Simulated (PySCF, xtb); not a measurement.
In(H)2(Me)(HOMe) (C₂H₉InO), SMILES CO.[CH3][InH2] (of its parts, which are bonded in the computed structure), neutral, multiplicity 1.

Harmonic wavenumbers (cm⁻¹) from GFN2-xTB (xtb) at its own minimum, in rising order: 38, 54, 71, 86, 122, 197, 289, 361, 452, 463, 507, 640, 659, 676, 1026, 1054, 1131, 1229, 1283, 1406, 1439, 1446, 1452, 1463, 1470, 1527, 2946, 2962, 2964, 2969, 2973, 3027, 3486.

### Question
What does PBE-D3(BJ)/def2-SVP in PySCF 2.14.0 give at its own minimum? (An estimate is asked for; the answer gives what the named calculation found.)

### Answer
22, 32, 86, 112, 142, 227, 317, 353, 442, 474, 530, 592, 677, 702, 1036, 1049, 1130, 1134, 1303, 1383, 1385, 1413, 1423, 1430, 1655, 1667, 2952, 2978, 3038, 3079, 3088, 3094, 3704. Paired by order, the mean absolute difference is 47 cm⁻¹ and the zero-point energies are 59.9 and 61.0 kcal/mol.
